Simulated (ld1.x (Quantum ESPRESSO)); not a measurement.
# Logarithmic derivatives: rubidium, ultrasoft

rubidium, ultrasoft, made with ld1.x (Quantum ESPRESSO) 7.5 (PBE, fully relativistic). Core [Ar] 3d10, reference 4s2 4p6 4d0 5s0.5 5p0 (charge +0.5). Waves: 4s (bound): rcut 1.90, rcutus 2.20 bohr; 5s (bound): rcut 1.90, rcutus 2.20 bohr; 4p (bound): rcut 2.65, rcutus 3.64 bohr; 5p (bound, empty): rcut 2.65, rcutus 3.64 bohr; 4d (bound, empty): rcut 3.50, rcutus 4.65 bohr; 4d channel at 0.4 Ry: rcut 3.50, rcutus 4.65 bohr. Local part: all-electron potential smoothed inside 2.65 bohr (lloc = -1). Core correction: Bessel-smoothed model core inside 2.10 bohr. Augmentation charge: PSQ, inside the norm-conserving radii.

Open shells are filled in proportion to 2j + 1 (rel_dist='average').

The phase is arctan(r·u′/u) with u = r·R(r), unwrapped; energies in Ry, scanned from -5 to 5 Ry. A pole is an energy at which the radial function vanishes at the test radius. The pseudo phase is shifted by a multiple of π to meet the all-electron one at the reference energy, and phase errors are pseudo minus all-electron; the curves can meet again beyond the range given. Levels narrower than the energy grid can be missing from the lists of poles.

```json
{"channel": "s", "radius (bohr)": "5.05", "reference energy (Ry)": "-0.30", "poles, all-electron": "0.08, 2.22", "poles, pseudo": "0.08, 2.23", "unbroken range about the reference energy with phases within 0.05 rad": "below 3.5", "phase error 1 Ry above the reference energy (rad)": "-0.002"}
{"channel": "d3/2", "radius (bohr)": "5.05", "reference energy (Ry)": "-0.12", "poles, all-electron": "0.07, 1.45, 3.87", "poles, pseudo": "-0.46, -0.01", "unbroken range about the reference energy with phases within 0.05 rad": "-0.1 to -0.1", "phase error 1 Ry above the reference energy (rad)": "+1.818"}
{"channel": "d5/2", "radius (bohr)": "5.05", "reference energy (Ry)": "-0.12", "poles, all-electron": "0.08, 1.46, 3.88", "poles, pseudo": "-0.47, -0.01", "unbroken range about the reference energy with phases within 0.05 rad": "-0.1 to -0.1", "phase error 1 Ry above the reference energy (rad)": "+1.786"}
```

The ghost test of this file was not conclusive. Its overlap operator is not positive definite in a basis up to 400 Ry (lowest eigenvalue s -0.34, p1/2 -37.22, p3/2 -173.63, d3/2 -1.73, d5/2 -1.69), so the file is unfit for use: the generalised eigenproblem breaks down once the basis is large enough, and its test numbers describe a broken file.

Phases in the d5/2 channel:

```
E (Ry)  all-electron  pseudo
 -5.00         1.481   4.624
 -4.48         1.476   4.620
 -3.96         1.470   4.614
 -3.44         1.462   4.608
 -2.92         1.452   4.601
 -2.40         1.439   4.593
 -1.88         1.421   4.585
 -1.36         1.392   4.584
 -0.84         1.333   4.660
 -0.32         1.073   0.609
  0.20        -1.725  -1.921
  0.72        -3.922  -2.327
  1.24        -4.648  -3.646
  1.76        -4.785  -4.333
  2.28        -5.042  -4.516
  2.80        -7.520  -4.596
  3.32        -7.777  -4.640
  3.84        -7.850  -4.669
  4.36        -7.906  -4.691
  4.88        -8.002  -4.708
```

Time and hardware: the run behind this took 4 s on one thread (processor not recorded).
